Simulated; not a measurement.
All-electron atom: Fr in [Rn] 7s1.

Method: scalar-relativistic Kohn-Sham, PBE, spin-polarised, spherical densities, point nucleus; open shells are filled with parallel spins first (spin-orbit coupling, left out, can overturn this in heavy ions); hard spherical wall at 7 bohr; computed with a radial shooting solver on a logarithmic mesh with Libxc functionals.

Energy parts (eV):
part                       energy
total                  -660108.64
kinetic                 760671.81
electron-nucleus      -1658926.79
Hartree                 249790.88
exchange-correlation    -11644.55

Orbitals (lengths in bohr, moments of r in powers of bohr; r(90%) holds 90 % of the orbital's charge):
orbital  occ.  eigenvalue (eV)  r(90%)      <r>
1s up       1        -101418.9  0.0272  0.01479
1s down     1        -101418.9  0.0272  0.01479
2s up       1        -18551.94  0.0969  0.06218
2s down     1        -18551.94  0.0969  0.06218
2p up       3        -15674.03  0.0934  0.05719
2p down     3        -15674.03  0.0934  0.05719
3s up       1        -4575.161   0.235   0.1604
3s down     1        -4575.158   0.235   0.1604
3p up       3        -3764.473   0.245   0.1635
3p down     3        -3764.470   0.245   0.1635
3d up       5        -3002.358   0.230   0.1484
3d down     5        -3002.355   0.230   0.1484
4s up       1        -1105.887   0.501   0.3501
4s down     1        -1105.881   0.501   0.3501
4p up       3        -840.6757   0.542   0.3751
4p down     3        -840.6693   0.542   0.3751
4d up       5        -553.9852   0.580   0.3914
4d down     5        -553.9779   0.580   0.3914
4f up       7        -242.7888   0.622   0.3972
4f down     7        -242.7812   0.622   0.3972
5s up       1        -220.4139    1.06   0.7497
5s down     1        -220.4014    1.06   0.7497
5p up       3        -142.1795    1.21   0.8476
5p down     3        -142.1623    1.21   0.8475
5d up       5         -56.2738    1.52    1.034
5d down     5         -56.2428    1.52    1.034
6s up       1         -27.1701    2.54    1.766
6s down     1         -27.1059    2.53    1.763
6p up       3         -11.0543    3.37    2.283
6p down     3         -10.8807    3.32    2.260
6d up       0           1.7826    5.18    3.652
6d down     0           2.3578    5.14    3.606
7s up       1          -0.2137    5.44    4.049
7s down     0           0.4725    5.42    4.038
7p up       0           3.9580    5.73    4.310
7p down     0           4.6106    5.72    4.316

The highest occupied level is 7s up at -0.214 eV. The pressure on the wall is 2.17 GPa. The density falls to 0.001 e/bohr^3 at r = 5.06 bohr.

The calculation behind this took 0.35 s of wall time on one thread (processor not recorded).
